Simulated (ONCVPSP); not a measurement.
**Transferability test, ONCV potential for Fr**

```json
{
 "Element": "francium (Fr)",
 "Generator": "ONCVPSP 4.0.1",
 "Type": "optimised norm-conserving Vanderbilt (ONCV)",
 "Functional": "PBE",
 "Relativity": "scalar-relativistic",
 "Frozen core": "[Xe] 4f14 5d10",
 "Valence charge": "9",
 "Reference configuration": "6s2 6p6 7s1",
 "Partial waves": "6s+7s: rc 2.55 bohr, ncon 5, nbas 9, qcut 4.6 1/bohr, 2 projectors; 6p: rc 2.80 bohr, ncon 4, nbas 7, qcut 6.2 1/bohr, 2 projectors, debl 2.5 Ha; d scattering state at 0.06 Ha: rc 2.80 bohr, ncon 4, nbas 9, qcut 3.1 1/bohr, 2 projectors, debl 1.1 Ha",
 "Local potential": "polynomial inside 2.10 bohr (lpopt 4, dvloc0 2 Ha)",
 "Core correction": "Teter function, fcfact 2.25, rcfact 1.1"
}
```

Energies are relative to the spin-unpolarised reference configuration 6s2 6p6 7s1; without spin polarisation the order of configurations can differ from experiment.

```
valence configuration  charge  ΔE all-electron (eV)  error AE − PS (meV)
          6s2 6p6 7s0      +1                 4.035                 +0.2
          6s1 6p6 7s1      +1                33.308                  -55
```

Question: What are ΔE and the potential's error for 6s2 6p6 7s0 7p1?

Answer: ΔE = 1.607 eV all-electron; the error (AE − PS) is +0.6 meV.

Question: What are ΔE and the potential's error for 6s2 6p6 7s0.5?

Answer: ΔE = 1.534 eV all-electron; the error (AE − PS) is 0.0 meV.

Levels in the configuration 6s1 6p6 7s1:

```
level  all-electron (eV)  pseudo (eV)
   6s            -38.405      -38.492
   6p            -21.243      -21.265
   7s             -7.563       -7.569
```

The ONCVPSP run behind this took 5 s (wall time) on one thread (processor not recorded).
